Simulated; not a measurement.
Species: the promethium ion Pm2+. Configuration: [Xe] 4f5. Calculated with a radial shooting solver on a logarithmic mesh with Libxc functionals: Dirac Kohn-Sham, LDA (Slater exchange, Perdew-Wang correlation), spin-unpolarised, spherical densities, point nucleus; open shells fill j = l - 1/2 first.

Normalised radial functions P(r) = r R(r) (large component), r in bohr:

| r | 4f5/2 |
|---|---|
| 0.001712 | 0.0000 |
| 0.002283 | 0.0000 |
| 0.00307 | 0.0000 |
| 0.004128 | 0.0000 |
| 0.005549 | 0.0000 |
| 0.007401 | 0.0000 |
| 0.009951 | 0.0000 |
| 0.01338 | 0.0001 |
| 0.01784 | 0.0002 |
| 0.02399 | 0.0005 |
| 0.03225 | 0.0015 |
| 0.04302 | 0.0041 |
| 0.05784 | 0.0108 |
| 0.07776 | 0.0271 |
| 0.1046 | 0.0633 |
| 0.1394 | 0.1335 |
| 0.1875 | 0.2604 |
| 0.2521 | 0.4518 |
| 0.3362 | 0.6787 |
| 0.452 | 0.8872 |
| 0.6077 | 0.9851 |
| 0.8105 | 0.9372 |
| 1.09 | 0.7738 |
| 1.465 | 0.5622 |
| 1.97 | 0.3615 |
| 2.627 | 0.2063 |
| 3.532 | 0.0960 |
| 4.749 | 0.0338 |
| 6.334 | 0.0084 |
| 8.516 | 0.0012 |

4f5/2: eigenvalue -15.570 eV, 0 radial nodes, <r> = 1.03 bohr, 90 % of the charge inside 1.81 bohr.

The run behind this took 0.18 s (wall time) on one thread (processor not recorded).
